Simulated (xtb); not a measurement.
Al(Cl)(OMe)(SeH) (CH₄AlClOSe), SMILES C[O][Al]([Cl])[SeH]. All values are semi-empirical tight-binding results from xtb (GFN2-xTB unless named), good for trends rather than for accurate numbers. Geometry: GFN2-xTB. Other conformers were not sampled.

Optimised geometry:

Bonded distances (Å): Al1–Cl2 2.028, Al1–O3 1.644, Al1–Se8 2.303, O3–C4 1.400, C4–H5 1.092, C4–H6 1.092, C4–H7 1.092, Se8–H9 1.441. Bond angles (°): Cl2–Al1–O3 122.6, Cl2–Al1–Se8 122.6, O3–Al1–Se8 114.9, Al1–O3–C4 178.9, O3–C4–H5 109.8, O3–C4–H6 109.9, O3–C4–H7 109.7, H5–C4–H6 109.2, H5–C4–H7 109.1, H6–C4–H7 109.2, Al1–Se8–H9 94.7.
Charge 0, spin multiplicity 1.

For metal compounds this method's bond lengths and energies can be far off.

Computed properties:
```json
{
  "orbital_gap": "3.50 eV",
  "zero_point_energy": "31.2 kcal/mol",
  "G − E(el) at 298.15 K (modified RRHO)": "8.4 kcal/mol"
}
```

Computed atomic charges and the Wiberg bond orders between heavy atoms:
charges (e) Al1 0.38, Cl2 -0.17, O3 -0.34, C4 0.05, H5 0.05, H6 0.05, H7 0.05, Se8 -0.22, H9 0.16. Bond orders Al1–Cl2 1.30, Al1–O3 1.34, O3–C4 0.96, Al1–Se8 1.17.
